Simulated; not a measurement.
A structure relaxed at PBE0-D4/def2-TZVP, charge 0, multiplicity 1:

Cartesian coordinates in Å:
```
C -2.024 -0.396 -0.958
N -1.434 -0.207 0.125
B -0.747 0.000 1.259
Al 1.348 0.303 1.014
N 1.989 0.241 -0.638
H -2.153 -1.401 -1.365
H -2.436 0.438 -1.530
H -1.357 -0.001 2.292
H 2.421 0.583 2.154
H 1.436 0.073 -1.463
H 2.957 0.368 -0.890
```

Problem. Give its formula and SMILES.

Solution. CH6AlBN2, `C=N[BH][AlH][NH2]`.

Problem. Point group (tolerance 0.08 Å, 0.16 Å for H)?

Solution. Cs.

Problem. Summarise the bond lengths by kind.

Solution. 1 × C–N 1.248 Å; 2 × C–H 1.092 Å; 1 × B–N 1.342 Å; 1 × Al–B 2.131 Å; 1 × B–H 1.200 Å; 1 × Al–N 1.773 Å; 1 × Al–H 1.592 Å; 2 × H–N 1.007 Å.

All numbers were calculated with an electronic-structure code.

Wall-clock times of runs on this molecule (11 atoms): PBE0-D4/def2-TZVP relaxation, 57 s; PBE0-D4/def2-TZVP vibrational analysis, 1.9 min. They ran on 4 threads (processor not recorded). The program was a development build.
